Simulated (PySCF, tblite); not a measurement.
Compound: C4H7BrOSi2.
SMILES with atom numbers: `[CH:1]#[C:2][Si@@H:3]1[O:4][SiH2:5][CH2:6][C@H:7]1[Br:8]` (hydrogens: H9 on C1; H10 on Si3; H11, H12 on Si5; H13, H14 on C6; H15 on C7)

Structure used (GFN2-xTB), in Å, numbered top down from 1:
```xyz
15
C4H7BrOSi2 angstrom
C      3.3613   -0.4956    0.4250
C      2.1953   -0.7821    0.3668
Si     0.4017   -1.2260    0.3070
O     -0.2419   -0.8410   -1.1457
Si    -1.2235    0.4684   -1.3129
C     -0.9388    1.2184    0.4248
C     -0.5820    0.0588    1.3450
Br    -2.2394   -0.8479    1.9123
H      4.3823   -0.2445    0.4701
H      0.0839   -2.6153    0.5819
H     -0.6531    1.2659   -2.3861
H     -2.5768   -0.0291   -1.5160
H     -0.0758    1.8903    0.3905
H     -1.7751    1.7982    0.8176
H     -0.1225    0.3894    2.2761
```

Jobs on this species (15 atoms, 102 electrons) with PySCF (density fitting) and tblite. Hardware of each: one thread of an AMD EPYC 7R43, on a shared host. Times come from a shared host and carry two figures at best.

```csv
level and settings,work,basis functions,SCF cycles,wall time
GFN2-xTB,L-BFGS relaxation,–,–,–
PBE0/pcSseg-1,"shieldings, ring-centre shieldings, charges and field gradients",209,?,?
GFN2-xTB,Hessian by finite differences,–,–,–
B3LYP/def2-SVPD,"8 singlets by full TDDFT, 3 Tamm–Dancoff triplets, polarisability, density and orbital grids written",248,13,85 s
```

Task: Fill in the missing figures.

Result: 
- PBE0/pcSseg-1; shieldings, ring-centre shieldings, charges and field gradients: 53 s, 13 SCF cycles
